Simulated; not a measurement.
Reactions of C₂H₄BFO₂ (`BC(F)OC=O`).

Calculated with an electronic-structure code (gas phase, PBE0-D4/def2-TZVP geometries, no zero-point term in ΔE). CBS: MP2 limit from def2 TZ/QZ plus the TZ coupled-cluster correction, frozen cores. This one scheme is used for every species, atoms too. No spin–orbit coupling; open shells (•) take unrestricted orbitals. Spin–orbit coupling would lower the free atoms: a little for B, C, F, O. One conformer a species, not always the lowest.

```
                                                   reaction  CCSD(T)/CBS(def2) (kJ/mol)
                `BC(F)OC=O` + SiH₄ → `O=COC(F)[SiH3]` + BH₃                          20
                    `BC(F)OC=O` + `CCN` → `BNCC` + `O=COCF`                        -174
                                  `BC(F)OC=O` → `CC(=O)OBF`                           ?
                          `BC(F)OC=O` + H₂ → `O=COCF` + BH₃                         -30
                                 `BC(F)OC=O` → `OC1(O)CB1F`                           ?
                 `BC(F)OC=O` → B• + 2 C• + F• + 4 H• + 2 O•                        4016
`BC(F)OC=O` + `N[SiH2]F` → `B[C@@H](F)[Si@@H](N)F` + `O=CO`                         -75
```

Task: Fill in the missing values. (An estimate is asked.)

Result: the program gave: `BC(F)OC=O` → `CC(=O)OBF`: -414.6 kJ/mol; `BC(F)OC=O` → `OC1(O)CB1F`: -76.9 kJ/mol.

Largest T1 diagnostic: 0.016, for `O=CO`.

Wall-clock times of runs on species here (2 to 12 atoms): PBE0-D4/def2-TZVP relaxation (13 runs), 0.15 to 60 s each on 2 to 4 threads, plus one NVIDIA H100 GPU for one of the runs; PBE0-D4/def2-TZVP vibrational analysis (10 runs), 0.15 s to 3.5 min each on 2 to 4 threads. They ran on various AMD EPYC, Arm Neoverse and Intel Xeon processors (where recorded). Some hosts and some GPUs were shared with other jobs. The program was a development build.
